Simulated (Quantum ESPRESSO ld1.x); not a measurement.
Values are calculated unless marked as measured or tabulated.
Question: All-electron atom: Np+ in [Rn] 5f4 6d1 7s1 (the NIST ground configuration). Level of theory: Dirac Kohn-Sham, PBE, spin-unpolarised, spherical densities, point nucleus; open shells are shared between the two j in proportion to 2j + 1 (ld1.x of Quantum ESPRESSO 7.5).

Spin-orbit splittings of the eigenvalues, e(l+1/2) - e(l-1/2), with zeta = 2 splitting/(2l+1) and mean radii in bohr:

shell  occ.  splitting (eV)  zeta (eV)  <r> j=l-1/2  <r> j=l+1/2
2p        6            4042       2695      0.04493      0.05531
3p        6           934.1      622.7       0.1359       0.1546
3d       10           188.2      75.29       0.1332       0.1387
4p        6           244.9      163.2       0.3126       0.3493
4d       10           44.85      17.94       0.3456       0.3566
4f       14           11.80      3.371       0.3448       0.3502
5p        6           58.70      39.14       0.6790       0.7581
5d       10           8.732      3.493       0.8465       0.8744
5f        4          0.9695     0.2770        1.380        1.424
6p        6               ?          ?        1.609        1.848
6d        1          0.6177     0.2471        2.835        2.984

Estimate the 6p splitting.

Answer: 9.598 eV (zeta = 6.399 eV).

Time and hardware: the calculation behind this took 1.8 s of wall time on one thread (processor not recorded).
